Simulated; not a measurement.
Cm2+, 94 electrons, occupied as [Rn] 5f8. Method: Dirac Kohn-Sham, LDA (Slater exchange, Perdew-Wang correlation), spin-unpolarised, spherical densities, point nucleus; open shells are shared between the two j in proportion to 2j + 1; computed with a radial shooting solver on a logarithmic mesh with Libxc functionals.

Spin-orbit splittings of the eigenvalues, e(l+1/2) - e(l-1/2), with zeta = 2 splitting/(2l+1) and mean radii in bohr:

shell  occ.  splitting (eV)  zeta (eV)  <r> j=l-1/2  <r> j=l+1/2
2p        6            4740       3160      0.04254      0.05334
3p        6            1104      736.2       0.1292       0.1486
3d       10           218.4      87.35       0.1278       0.1334
4p        6           294.4      196.2       0.2962       0.3340
4d       10           53.27      21.31       0.3289       0.3399
4f       14           14.39      4.110       0.3251       0.3304
5p        6           73.71      49.14       0.6348       0.7155
5d       10           10.95      4.379       0.7912       0.8195
5f        8           1.321     0.3775        1.253        1.297
6p        6           11.51      7.674        1.518        1.777

Cost: the calculation behind this needed 0.29 s of wall time on one thread (processor not recorded).
